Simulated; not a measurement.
Question: Coulomb parameter of the 3d shell of the vanadium ion V3+ in the model configuration [Ar] 3d1 4p1, as a second difference U = [E(n + 0.5) + E(n - 0.5) - 2 E(n)] / (0.5)^2 with all orbitals relaxed. "Bare": the charge of the atom changes with n. "Screened": the 4p shell takes up the change at fixed total charge, which measures U(3d,3d) + U(4p,4p) - 2 U(3d,4p). All-electron calculation, scalar-relativistic Kohn-Sham, r2SCAN, spin-unpolarised, spherical densities, finite nucleus; meta-GGA in the generalised Kohn-Sham scheme; Fermi nuclear charge, rms radius 3.6002 fm. Program: a radial shooting solver on a logarithmic mesh with Libxc functionals. Estimate both.

Answer: U(bare) = 17.888 eV, U(screened by 4p) = 4.947 eV, against the Slater integral F0(3d,3d) = 22.571 eV with frozen orbitals.

Time and hardware: 5 timed runs behind this needed 0.08 s of wall time each, on one thread (processor not recorded).
